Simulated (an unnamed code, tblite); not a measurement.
Removing and adding an electron: Co(NO)(CO)2(CNMe) (C4H3CoN2O3). The state is a singlet with charge 0. Geometry: r2SCAN-D4/def2-SVP. The unnamed code, gas phase; energy differences of separate SCF runs; the oxidised species was run as a doublet alone; the reduced species was run as a doublet alone.

```
atom   x (Å)   y (Å)   z (Å)
 Co1   0.278   1.451  -0.333
  N2   1.643   1.782  -1.183
  O3   2.599   2.048  -1.782
  C4  -1.255   1.912  -1.114
  O5  -2.232   2.228  -1.635
  C6   0.172   2.204   1.278
  O7   0.125   2.713   2.310
  C8   0.023  -0.328   0.031
  N9  -0.116  -1.478   0.247
 C10  -0.276  -2.853   0.495
 H11  -0.422  -3.398  -0.451
 H12  -1.153  -3.025   1.138
 H13   0.615  -3.257   1.000
```

The xTB rows come from tblite. HOMO above LUMO, or a gap near zero within one spin, warns that the state may not be the lowest or that an electron is smeared out.

```
              level  −HOMO (eV)  vertical IE (eV)  −LUMO (eV)  vertical EA (eV)  HOMO–LUMO gap (eV)  IE − EA (eV)                                                                   remarks
           GFN1-xTB       11.58             14.48        9.00              6.03                2.58          8.45                                                                         –
           GFN2-xTB       10.29             12.97        8.08              5.29                2.21          7.68                                                                         –
    PBE-D4/def2-SVP        5.32                 –        2.43             -0.47                2.89             –  HOMO above zero (-1 doublet), gap within one spin near zero (-1 doublet)
   PBE-D4/def2-TZVP        5.55              8.21        2.64                 –                2.91             –                                                                         –
r2SCAN-D4/def2-TZVP        5.71              8.13        2.56                 –                3.15             –                                                                         –
   PBE0-D4/def2-SVP        6.42                 –        1.37             -0.11                5.05             –                                              HOMO above zero (-1 doublet)
```

Run but left out: PBE0-D4/def2-TZVP (singlet: restricted singlet, unstable towards broken spin symmetry).   A HOMO above zero means that the electron is unbound at that level or that self-interaction error raises the level; the energy of removing that electron tells which. Raw xTB energy differences between charge states are shifted by several eV; the methods need an empirical correction for them. Sets without diffuse functions give affinities that are too small. A negative affinity means that the extra electron isn't bound; its size then hangs on the basis.

Wall times with 13 atoms in the input: PBE-D4/def2-SVP single point in the unnamed code (2 runs), 2.1 to 27 s each on 4 threads; PBE-D4/def2-TZVP single point in the unnamed code (2 runs), 6.5 to 26 s each on 4 threads; PBE0-D4/def2-SVP single point in the unnamed code (2 runs), 3.5 to 53 s each on 4 threads; r2SCAN-D4/def2-TZVP single point in the unnamed code (2 runs), 9 to 57 s each on 4 threads. They ran on Arm Neoverse V1. The times give a sense of scale, and aren't a controlled comparison. The hosts were shared, so the times are rough. The unnamed code was a development build.
